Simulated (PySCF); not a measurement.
Isomers of C2H9NOSi2, one GFN2-xTB conformer each. Single-point energies are computed at PBE0/pcSseg-1 (PySCF, gas phase, no added dispersion term), electronic only.

| SMILES | GFN2-xTB relative energy (kJ/mol) |
| --- | --- |
| C=NC[SiH2][SiH2]O | 125.9 |
| O[Si@H]1NCC[SiH2]1 | 0.0 |
| C=N[SiH2][SiH2]OC | 87.6 |
| C=C[Si@@H](N)[SiH2]O | 114.4 |
| C1OC[SiH2]N[SiH2]1 | 61.8 |

Conformers: `[CH2:1]=[N:2][CH2:3][SiH2:4][SiH2:5][OH:6]` with C1–N2–C3–Si4 -111°, N2–C3–Si4–Si5 -49°, C3–Si4–Si5–O6 21°, Si4–Si5–O6–H 0°; `[OH:1][Si@H:2]1[NH:3][CH2:4][CH2:5][SiH2:6]1` with H–O1–Si2–N3 -50°, O1–Si2–N3–C4 151°, Si2–N3–C4–C5 -49°, N3–C4–C5–Si6 44°, C4–C5–Si6–Si2 -23°; `[CH2:1]=[N:2][SiH2:3][SiH2:4][O:5][CH3:6]` with C1–N2–Si3–Si4 -113°, N2–Si3–Si4–O5 167°, Si3–Si4–O5–C6 56°; `[CH2:1]=[CH:2][Si@@H:3]([NH2:4])[SiH2:5][OH:6]` with C1–C2–Si3–N4 -15°, C2–Si3–N4–H 172° and -49°, C2–Si3–Si5–O6 71°, Si3–Si5–O6–H 55°; `[CH2:1]1[O:2][CH2:3][SiH2:4][NH:5][SiH2:6]1` with Si6–C1–O2–C3 73°, C1–O2–C3–Si4 -74°, O2–C3–Si4–N5 43°, C3–Si4–N5–Si6 -23°.

Task: What does PBE0/pcSseg-1 give for the same structures?

Result: 
| SMILES | PBE0/pcSseg-1 E (Eh) | PBE0/pcSseg-1 (kJ/mol) | GFN2-xTB (kJ/mol) | point group |
| --- | --- | --- | --- | --- |
| O[Si@H]1NCC[SiH2]1 | -790.11948 | 0.0 | 0.0 | C1 |
| C=C[Si@@H](N)[SiH2]O | -790.08831 | 81.8 | 114.4 | C1 |
| C1OC[SiH2]N[SiH2]1 | -790.07935 | 105.4 | 61.8 | Cs |
| C=NC[SiH2][SiH2]O | -790.06222 | 150.3 | 125.9 | C1 |
| C=N[SiH2][SiH2]OC | -790.04682 | 190.8 | 87.6 | C1 |

Both levels put the same isomer lowest; measured from each level's own lowest isomer, the values differ by up to 103.2 kJ/mol (C=N[SiH2][SiH2]OC: 87.6 against 190.8). As drawn, the lowest has an O–H bond, an N–H bond and an Si–C bond, which the highest lacks; the highest has a C=N bond, which the lowest lacks.

Task: Which frontier levels, dipoles and rotational constants go with these structures?

Result: 
```tsv
SMILES	HOMO (eV, PBE0/pcSseg-1)	LUMO (eV)	dipole (D)	A, B, C (MHz)
O[Si@H]1NCC[SiH2]1	-6.90	-0.03	1.92	3403, 1985, 1419
C=C[Si@@H](N)[SiH2]O	-7.16	-0.64	2.16	3453, 1305, 1083
C1OC[SiH2]N[SiH2]1	-6.57	0.28	1.29	3066, 2384, 1447
C=NC[SiH2][SiH2]O	-7.66	-0.83	3.27	3104, 1657, 1196
C=N[SiH2][SiH2]OC	-7.01	-0.98	1.15	6265, 1006, 916.3
```

Cost: 5 timed runs behind this (PBE0/pcSseg-1 NMR shielding; inputs of 15 atoms) took 16 to 45 s of wall time each (median 34 s), on one thread of Arm Neoverse N1 or Arm Neoverse V2 (where recorded). Some hosts were shared, so the times are rough.
